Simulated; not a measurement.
`BC[SiH](F)Cl` + NH₃ → `N[SiH](F)Cl` + `BC`  (ligand exchange at the Si–C bond)

Calculated with an electronic-structure code (gas phase, PBE0-D4/def2-TZVP geometries, no zero-point term in ΔE). CBS: MP2 limit from def2 TZ/QZ plus the TZ coupled-cluster correction, frozen cores. This one scheme is used for every species. Functionals use def2-TZVPP. Each species was taken in one conformer, which may not be the lowest.

`BC[SiH](F)Cl`:

Z-matrix (Å, degrees):
```
C
Si 1 1.856
B 1 1.543 2 110.9
H 1 1.094 2 105.4 3 124.4
H 1 1.098 2 102.2 3 -120.5
Cl 2 2.042 1 110.9 3 -56.0
F 2 1.592 1 108.7 3 -174.0
H 2 1.475 1 113.6 3 66.2
H 3 1.195 1 120.9 2 97.7
H 3 1.197 1 120.2 2 -79.9
```

NH₃:

Cartesian coordinates in Å:
```
N 0.154 -0.091 0.218
H -0.817 0.040 0.474
H 0.491 0.796 -0.135
H 0.172 -0.745 -0.556
```

`N[SiH](F)Cl`:

Cartesian coordinates in Å:
```
N -0.646 0.855 -0.055
Si 0.264 -0.560 0.049
F 1.149 -0.682 1.369
Cl 1.581 -0.575 -1.507
H -0.251 1.725 -0.368
H -1.489 0.982 0.480
H -0.610 -1.744 0.031
```

`BC`:

Cartesian coordinates in Å:
```
B 0.698 0.512 -0.156
C -0.504 -0.400 0.193
H 0.631 1.700 -0.013
H 1.695 0.057 -0.640
H -1.180 -0.007 0.954
H -1.088 -0.422 -0.745
H -0.251 -1.440 0.408
```

CCSD(T)/CBS gives -47.5 kJ/mol.

Task: Another level gave -50.1 kJ/mol. Which?
A. CCSD/def2-TZVPP
B. CAM-B3LYP-D4/def2-TZVPP
C. BHLYP/def2-TZVPP
D. PBE-D4/def2-TZVPP

Result: A. CCSD/def2-TZVPP -50.1, PBE-D4 -41.7, BHLYP -60.2, CAM-B3LYP-D4 -55.6 kJ/mol.

Task: What do rigid-rotor, harmonic-oscillator terms from PBE0-D4/def2-TZVP frequencies (298.15 K, 1 bar) make of the CCSD(T)/CBS value? (An estimate is asked.)

Result: The calculation gave: ΔZPE = -1.9 kJ/mol, ΔH = -50.7 kJ/mol, ΔS = 18 J/(mol·K), ΔG = -55.9 kJ/mol.

Largest T1 diagnostic among the species: 0.011.

From PBE to PBE0 (25 % exact exchange), in def2-TZVPP and without D4, ΔE moves by −3.2 kJ/mol. Leaving LDA and LC-ωPBE aside and taking each functional with its dispersion term where it has one, the values, not all of them listed here, spread over 14.9 kJ/mol, from CAM-B3LYP-D4 to revPBE-D4. In def2-TZVPP, CCSD(T) changes the Hartree–Fock value by +18.6 kJ/mol (the triples alone add +3.0 kJ/mol) and MP2 changes it by +18.2 kJ/mol.

CCSD(T)/CBS has its own doubt, a few kJ/mol and more with outer-core shells, so smaller differences from it don't rank the levels.

Wall times of runs on species here (4 to 10 atoms): LC-wPBE/def2-TZVPP single point (3 runs), 0.75 to 3.1 s each; PBE-D4/def2-TZVPP single point (4 runs), 1.1 to 4.1 s each; PBE0-D4/def2-TZVPP single point (4 runs), 0.46 to 4.6 s each; B3LYP-D4/def2-TZVPP single point (4 runs), 0.83 to 6.5 s each; PBE0-D4/def2-TZVP relaxation (4 runs), 2.4 to 86 s each; PBE0-D4/def2-TZVP vibrational analysis (4 runs), 7.5 s to 2.3 min each. They ran on 2 to 4 threads of AMD EPYC 7R13 or Arm Neoverse V2 (where recorded). Some hosts were shared with other jobs. The program was a development build.
